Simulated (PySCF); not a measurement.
# Atomic charges by several schemes

C₈H₁₅P.
Structure used (GFN2-xTB), in Å, numbered top down from 1:
```
atom  x, y, z in Å
C1     3.4822   -0.2710   -0.0833
C2     1.9801   -0.2210    0.1413
C3     1.1463   -1.0309   -0.8681
P4    -0.0885    0.3652   -1.0935
C5    -1.1981   -0.0295    0.3555
C6    -2.1992    1.1050    0.6365
C7    -3.2825    0.2984   -0.0917
C8    -2.3728   -0.9364   -0.0517
C9     1.3273    1.1446   -0.1393
H10    3.7259    0.0448   -1.0958
H11    3.9932    0.3884    0.6159
H12    3.8549   -1.2833    0.0614
H13    1.7694   -0.5456    1.1635
H14    0.7361   -1.9748   -0.5108
H15    1.6917   -1.2127   -1.7949
H16   -0.6099   -0.3691    1.2114
H17   -2.4041    1.2332    1.6985
H18   -1.9546    2.0752    0.2036
H19   -4.2401    0.2084    0.4173
H20   -3.4493    0.6543   -1.1063
H21   -2.2558   -1.4758   -0.9920
H22   -2.6497   -1.6430    0.7294
H23    1.0467    1.7334    0.7333
H24    1.9389    1.7621   -0.7985
```

Density: PBE0/pcSseg-1 (PySCF); schemes: Mulliken, IAO, Hirshfeld and ESP-fitted. The structure is a single GFN2-xTB conformer in the gas phase; no vibrational or solvent corrections.

Task: Atoms with like bonding are taken together and averaged. Do the Mulliken, IAO, Hirshfeld and ESP-fitted schemes agree on where the charge is lowest?

Result: The schemes don't all agree: Mulliken C5 (-0.508); IAO C3/C9 (-0.442); Hirshfeld C1 and C3/C9 (-0.120); ESP-fitted C1 (-0.708).

Task: Do the Mulliken, IAO, Hirshfeld and ESP-fitted schemes agree on where the charge is highest?

Result: The schemes don't all agree: Mulliken P4 (+0.344); IAO P4 (+0.440); Hirshfeld P4 (+0.141); ESP-fitted C5 (+0.751).

Task: At which atom do the 4 schemes differ most?

Result: At C5: from -0.508 (Mulliken) to +0.751 e (ESP-fitted), 1.259 e apart.

Task: Tabulate the Mulliken, IAO, Hirshfeld and ESP-fitted charges.

Result: In e; atoms taken as equivalent share a row and are averaged (×n: the atom named and its like, n in all):

```csv
atom,environment,Mulliken,IAO,Hirshfeld,ESP-fitted
C1,methyl carbon,-0.186,-0.417,-0.120,-0.708
C2,four-membered-ring carbon,-0.347,-0.094,-0.022,+0.103
C3/C9,sp3 carbon bound to phosphorus,-0.335,-0.442,-0.120,+0.119
P4,phosphine phosphorus,+0.344,+0.440,+0.141,-0.473
C5,sp3 carbon bound to phosphorus,-0.508,-0.282,-0.070,+0.751
C6/C8,four-membered-ring carbon,-0.152,-0.264,-0.076,-0.410
C7,four-membered-ring carbon,-0.215,-0.263,-0.073,+0.050
H10/H11/H12,methyl hydrogen,+0.111,+0.137,+0.039,+0.175
H13,methine hydrogen,+0.127,+0.130,+0.036,+0.069
H14/H23,methylene hydrogen,+0.142,+0.139,+0.036,-0.054
H15/H24,methylene hydrogen,+0.138,+0.141,+0.034,+0.048
H16,methine hydrogen,+0.142,+0.121,+0.030,-0.177
H17/H22,methylene hydrogen,+0.117,+0.137,+0.038,+0.087
H18/H21,methylene hydrogen,+0.123,+0.129,+0.031,+0.115
H19,methylene hydrogen,+0.119,+0.133,+0.036,+0.040
H20,methylene hydrogen,+0.125,+0.141,+0.037,+0.010
```

Mean size of the charges over all atoms: IAO 0.206 e, ESP-fitted 0.191 e, Mulliken 0.186 e, Hirshfeld 0.056 e. Each set sums to the total charge, 0, to within 0.001 e. The ESP scheme is a least-squares fit of atom-centred charges to the potential on four shells outside the van der Waals surface, with the total charge fixed. The Mulliken scheme counts on each atom the diagonal of the density matrix times the overlap matrix over that atom's basis functions.

Some averages cover members that differ in this geometry: C3/C9, ESP-fitted +0.099 to +0.139; H10/H11/H12, ESP-fitted +0.166 to +0.192 e.

Task: How many electrons does the Mulliken scheme count on C9?

Result: Its own charge is -0.335 e, so Z − q = 6.334.

Task: How closely do the schemes follow one another over all atoms?

Result: Correlation coefficient and root-mean-square difference: IAO with Hirshfeld 1.00, 0.170 e; Mulliken with IAO 0.91, 0.098 e; Mulliken with Hirshfeld 0.89, 0.157 e; Hirshfeld with ESP-fitted 0.06, 0.282 e; IAO with ESP-fitted 0.05, 0.355 e; Mulliken with ESP-fitted -0.23, 0.386 e.

Task: Sum the charges by element, for elements with more than one atom.

Result: 
```json
{"element": "C", "atoms": "8", "Mulliken": "-2.230", "IAO": "-2.469", "Hirshfeld": "-0.678", "ESP-fitted": "-0.386"}
{"element": "H", "atoms": "15", "Mulliken": "+1.885", "IAO": "+2.029", "Hirshfeld": "+0.537", "ESP-fitted": "+0.858"}
```

Timing: the PBE0/pcSseg-1 NMR shielding run behind this (24 atoms in its input) took 2.2 min of wall time on one thread (processor not recorded).
